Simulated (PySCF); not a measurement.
HO₂, charge -1, singlet, at a GFN2-xTB geometry (a state made from the parent by changing its charge) (in this run its highest filled SCF level lies above zero, so its values depend strongly on the basis, on diffuse functions most of all). Base run: PySCF with SVWN5/def2-SVP.

Here is a job for PySCF.
```python
from pyscf import gto, scf, dft

mol = gto.M(
    atom='''
O     0.699419   -0.352857    0.015692
O    -0.551087    0.393866   -0.018706
H    -1.186652   -0.328075    0.024114
''',
    basis='def2-svp',
    charge=-1,
    spin=0,
    verbose=3,
)

mf = dft.RKS(mol)
mf.xc = 'lda,vwn'
mf.kernel()
```

The base run was repeated with changes; each row names its change, and settings that it needs were set with it.

```
change                                           ΔE vs base (mEh)  fitting functions
-----------------------------------------------  ----------------  -----------------
base                                                        0.000                  -
auxbasis = default (with mf = mf.density_fit())            -0.156                109
auxbasis = cc-pvdz-jkfit                                   -0.195                163
auxbasis = autoaux                                         -0.091                247
auxbasis = cc-pvtz-jkfit                                   -0.094                188
auxbasis = cc-pvqz-jkfit                                   -0.060                263
auxbasis = def2-tzvp-ri                                    -0.223                167
auxbasis = even-tempered beta=2.0                          -0.121                266
auxbasis = def2-universal-jfit                             -0.156                109
auxbasis = def2-svp-ri                                    -12.559                110
```

A fitting set is made for a task (jfit for Coulomb, jkfit for Coulomb and exchange, ri for correlation) and for a family of orbital bases.
